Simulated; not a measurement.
Relaxation of C₂H₁₀O₂Si₂ (16 atoms, charge 0, multiplicity 1), to a largest force component of 0.02 eV/Å in at most 50 steps.

The calculation used UKS CAM-B3LYP-D4/STO-3G.

```xyz
16
Properties=species:S:1:pos:R:3
O 0.049 1.751 2.963
C -0.706 0.802 2.223
O 0.060 0.427 1.107
Si -0.381 -0.806 0.158
C 0.713 -1.313 -1.195
Si 0.742 0.090 -2.397
H 0.151 2.527 2.325
H -0.840 -0.021 2.895
H -1.657 1.244 1.943
H 0.668 0.858 0.456
H -0.696 -1.986 1.062
H 0.397 -2.223 -1.641
H 1.662 -1.470 -0.789
H 1.210 1.354 -1.786
H 1.653 -0.294 -3.509
H -0.595 0.338 -2.968
```

Question: Where does it end, and by what steps?

Answer: The forces met the threshold. The force dipped under the threshold on the way, but the program's further checks kept it going. Limits of this set-up: minimal basis. After 47 steps the energy has fallen by 5.509 eV; H7 moved furthest, 2.70 Å. The start is strongly strained (largest force component 12 eV/Å).

```csv
step,energy less start (eV),largest force component (eV/Å),accepted
0,0.0000,11.697,yes
2,-4.3705,1.818,yes
4,-4.9043,0.564,yes
6,-4.9435,0.348,yes
8,-4.9712,0.158,yes
10,-4.9787,0.071,yes
12,-4.9811,0.038,yes
14,-4.9823,0.051,yes
16,-4.9828,0.019,yes
18,-4.9832,0.029,yes
20,-4.8219,1.396,no
22,-4.9840,0.128,yes
24,-4.9864,0.114,yes
26,-4.9910,0.179,yes
28,-5.0189,0.371,yes
30,-5.0490,0.357,yes
32,-5.0726,0.617,no
34,-5.1089,0.127,yes
36,-5.1603,0.548,yes
38,-5.2627,0.838,yes
40,-5.4198,1.093,yes
42,-5.4796,0.380,yes
44,-5.5056,0.184,yes
46,-5.5081,0.063,yes
47,-5.5086,0.019,yes
```

```xyz
16
Properties=species:S:1:pos:R:3
O -1.033 1.819 1.390
C -0.291 0.949 2.211
O 0.367 -0.128 1.345
Si -1.022 -0.732 0.144
C 0.244 -1.124 -1.232
Si 1.149 0.361 -1.907
H -1.519 1.067 0.783
H 0.509 1.494 2.758
H -0.879 0.324 2.927
H 1.036 0.389 0.776
H -1.026 -2.047 0.792
H -0.302 -1.592 -2.057
H 0.977 -1.867 -0.903
H 1.734 1.089 -0.800
H 2.227 0.010 -2.793
H 0.261 1.267 -2.585
```

Whether the end is a true minimum wasn't checked by a vibrational analysis.

The run took 5.9 min on 1 thread of Arm Neoverse V1, with other jobs on the host, peak memory 0.23 GiB.
